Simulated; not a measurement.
All-electron atom: Lr88+ in [Ne] 3s2 3p3.

Method: scalar-relativistic Kohn-Sham, LB94 model potential, spin-polarised, spherical densities, finite nucleus; open shells are filled with parallel spins first (spin-orbit coupling, left out, can overturn this in heavy ions); Fermi nuclear charge, rms radius 5.95 fm (estimated from 0.836 A^(1/3) + 0.57 fm); computed with a radial shooting solver on a logarithmic mesh with Libxc functionals.

Energy parts (eV):
| part | energy |
|---|---|
| kinetic | 955786.68 |
| electron-nucleus | -1717173.04 |
| Hartree | 50257.38 |
(The LB94 potential has no energy functional, so no total or exchange-correlation energy is given.)

Orbitals (lengths in bohr, moments of r in powers of bohr; <r^-3> diverges for s and p1/2):
| orbital | occ. | eigenvalue (eV) | <r^-3> | <r^2> | <r> | <r^4> |
|---|---|---|---|---|---|---|
| 1s up | 1 | -163226.1 | - | 0.0001861 | 0.01140 | 1.036e-07 |
| 1s down | 1 | -163225.2 | - | 0.0001861 | 0.01140 | 1.035e-07 |
| 2s up | 1 | -38917.44 | - | 0.002691 | 0.04744 | 0.00001279 |
| 2s down | 1 | -38909.22 | - | 0.002693 | 0.04747 | 0.00001282 |
| 2p up | 3 | -32650.84 | 80260 | 0.002562 | 0.04570 | 0.00001306 |
| 2p down | 3 | -32639.33 | 80150 | 0.002565 | 0.04574 | 0.00001308 |
| 3s up | 1 | -15541.09 | - | 0.01573 | 0.1172 | 0.0003667 |
| 3s down | 1 | -15515.99 | - | 0.01569 | 0.1170 | 0.0003653 |
| 3p up | 3 | -13760.21 | 23760 | 0.01707 | 0.1213 | 0.0004437 |
| 3p down | 0 | -13733.26 | 23920 | 0.01703 | 0.1211 | 0.0004423 |
| 3d up | 0 | -12730.28 | 2432 | 0.01365 | 0.1088 | 0.0003076 |
| 3d down | 0 | -12719.33 | 2446 | 0.01359 | 0.1086 | 0.0003049 |
| 4s up | 0 | -8231.382 | - | 0.05501 | 0.2207 | 0.004179 |
| 4s down | 0 | -8212.972 | - | 0.05513 | 0.2210 | 0.004196 |

The highest occupied level is 3p up at -13760.2 eV. For comparison, the ionisation energy in NIST's Atomic Spectra Database is 13300 eV (theoretical). In exact Kohn-Sham theory the highest level is minus the ionisation energy, but local and semilocal functionals leave it too shallow, through self-interaction and a potential that decays too fast; potentials with the right tail come closer. The electron density at the nucleus is 1.777e+07 e/bohr^3 (large components only). The spin density at the nucleus is -1065 e/bohr^3 (1s -959, 2s 1834, 3s -1941).

Time and hardware: the calculation behind this took 0.14 s of wall time on one thread (processor not recorded).
